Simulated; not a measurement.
No XXIII, 80 electrons, occupied as [Hg].

Calculated with a radial shooting solver on a logarithmic mesh with Libxc functionals: scalar-relativistic Kohn-Sham, PBE, spin-polarised, spherical densities, finite nucleus; Fermi nuclear charge, rms radius 5.9 fm (estimated from 0.836 A^(1/3) + 0.57 fm).

Energy parts (eV):
part                       energy
total                  -989867.53
kinetic                1224433.64
electron-nucleus      -2517751.72
Hartree                 318388.71
exchange-correlation    -14938.17

Orbitals (lengths in bohr, moments of r in powers of bohr; r(max) is where P^2 peaks):
orbital  occ.  eigenvalue (eV)       <r^4>      <r>    r(max)
1s          2        -150476.3   1.106e-07  0.01161  0.006633
2s          2        -29753.59  0.00001432  0.04870   0.04084
2p          6        -23797.04  0.00001474  0.04692   0.03613
3s          2        -8151.601   0.0005033   0.1261    0.1166
3p          6        -6535.298   0.0006577   0.1328    0.1221
3d         10        -5351.919   0.0005166   0.1216    0.1004
4s          2        -2580.461    0.009590   0.2697    0.2581
4p          6        -2053.091     0.01411   0.2950    0.2810
4d         10        -1601.241     0.01711   0.3042    0.2832
4f         14        -1152.482     0.01652   0.2919    0.2408
5s          2        -984.6627      0.1391   0.5343    0.5187
5p          6        -806.6716      0.2196   0.5973    0.5782
5d         10        -639.6775      0.3360   0.6589    0.6308
6s          2        -491.4438       1.427   0.9670    0.9654
6p          0        -422.8242       2.208    1.078     1.081
7s          0        -299.1272       9.044    1.541     1.609

The highest occupied level is 6s at -491.44 eV. For comparison, the ionisation energy in NIST's Atomic Spectra Database is 496 eV (theoretical). In exact Kohn-Sham theory the highest level is minus the ionisation energy, but local and semilocal functionals leave it too shallow, through self-interaction and a potential that decays too fast; potentials with the right tail come closer.

Beside tabulated values, note that scalar-relativistic runs lack spin-orbit coupling.

The calculation behind this took 3.6 s on one thread (processor not recorded).
